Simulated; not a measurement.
Isoelectronic series with 81 electrons, all held in the configuration [Hg] 6p1, which need not be the ground one along the series. Calculated with a radial shooting solver on a logarithmic mesh with Libxc functionals: Dirac Kohn-Sham, PBE, spin-unpolarised, spherical densities, finite nucleus; open shells fill j = l - 1/2 first; Fermi nuclear charge, rms radius of each element as measured or else 0.836 A^(1/3) + 0.57 fm. Total energies (hartree) and mean radii <r> (bohr) (* marks an orbital that is empty in some or all of the ions):

| ion | E (hartree) | 6p3/2* | 6p1/2 | 6s1/2 | 5d5/2 | 5d3/2 |
|---|---|---|---|---|---|---|
| Tl | -20283.5660 | 4.138 | 3.469 | 2.496 | 1.418 | 1.360 |
| Pb+ | -20922.4384 | 3.138 | 2.786 | 2.256 | 1.323 | 1.275 |
| Bi2+ | -21574.0739 | 2.709 | 2.444 | 2.075 | 1.246 | 1.204 |
| Po3+ | -22238.5389 | 2.436 | 2.214 | 1.933 | 1.180 | 1.143 |
| At4+ | -22916.1555 | 2.236 | 2.041 | 1.815 | 1.124 | 1.090 |
| Rn5+ | -23606.5101 | 2.079 | 1.904 | 1.716 | 1.075 | 1.044 |
| Fr6+ | -24310.5321 | 1.951 | 1.789 | 1.630 | 1.031 | 1.002 |
| Ra7+ | -25027.9840 | 1.842 | 1.692 | 1.554 | 0.9921 | 0.9641 |
| Ac8+ | -25759.3621 | 1.749 | 1.608 | 1.487 | 0.9564 | 0.9298 |
| Th9+ | -26504.0340 | 1.668 | 1.533 | 1.426 | 0.9239 | 0.8984 |
| Pa10+ | -27263.5132 | 1.596 | 1.467 | 1.371 | 0.8940 | 0.8694 |
| U11+ | -28036.2638 | 1.531 | 1.407 | 1.321 | 0.8664 | 0.8426 |
| Np12+ | -28824.7230 | 1.473 | 1.352 | 1.274 | 0.8407 | 0.8176 |
| Pu13+ | -29626.6063 | 1.419 | 1.302 | 1.232 | 0.8168 | 0.7944 |
| Am14+ | -30444.1655 | 1.371 | 1.257 | 1.192 | 0.7945 | 0.7726 |
| Cm15+ | -31277.6168 | 1.326 | 1.214 | 1.155 | 0.7735 | 0.7521 |
| Bk16+ | -32126.0658 | 1.284 | 1.175 | 1.121 | 0.7538 | 0.7328 |
| Cf17+ | -32990.1125 | 1.246 | 1.138 | 1.088 | 0.7352 | 0.7145 |
| Es18+ | -33870.4238 | 1.210 | 1.104 | 1.058 | 0.7176 | 0.6973 |
| Fm19+ | -34766.9012 | 1.176 | 1.072 | 1.029 | 0.7009 | 0.6809 |
| Md20+ | -35680.3859 | 1.145 | 1.041 | 1.001 | 0.6851 | 0.6654 |
| No21+ | -36610.9912 | 1.115 | 1.013 | 0.9755 | 0.6701 | 0.6506 |

Run times: 22 timed runs behind this took 0.16 to 0.17 s of wall time each (median 0.17 s), on one thread (processor not recorded).
